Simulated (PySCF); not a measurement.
## Computed properties of B(H)2(F)(SH2) (BFH₄S), SMILES BF.S (of its parts, which are bonded in the computed structure), neutral, multiplicity 1

B(H)2(F)(SH2) (BFH4S), SMILES BF.S (of its parts, which are bonded in the computed structure), neutral, multiplicity 1. Coordinates come from a B3LYP-D3(BJ)/def2-TZVP optimisation. One conformer was computed; it need not be the lowest. All values are computed for the isolated molecule unless a solvent is named; none is compared with measurement here.

**Structure.** The optimised structure has Cs symmetry. All 15 harmonic modes at B3LYP-D3(BJ)/def2-TZVP (PySCF) are real, so it is a minimum.

**Vibrations.** The strongest infrared lines (harmonic, unscaled, degenerate partners summed) lie at 1050 cm⁻¹ (336 km/mol, H 80 %, B 17 %), 2637 cm⁻¹ (183 km/mol, H 88 %, B 12 %), 1293 cm⁻¹ (126 km/mol, H 56 %, B 37 %). The softest mode is at 82 cm⁻¹ and the zero-point energy is 25.8 kcal/mol.

**Electronic structure.** CAM-B3LYP/def2-TZVPD (PySCF) places the frontier levels at -9.71 and 0.20 eV, a gap of 9.91 eV, and gives a dipole moment of 2.28 D and a mean polarisability of 43.2 bohr³.

**Excitations.** TDDFT-CAM-B3LYP/def2-SVPD (PySCF) has S1 at 6.51 eV (190 nm, f = 0.000, dark); the most intense of the 10 singlets computed lies at 7.75 eV (f = 0.46). T1 (TDA) is at 6.04 eV. No vertical singlet excitation falls in the visible range (under 3.1 eV).

**NMR.** GIAO shifts at B3LYP/pcSseg-2 (PySCF) (non-relativistic, atoms alike by connectivity averaged): ¹H from 2.0 to 5.0 ppm against TMS; ¹⁹F at -117.9 ppm against CFCl3; ¹¹B at 18.2 ppm against BF3.
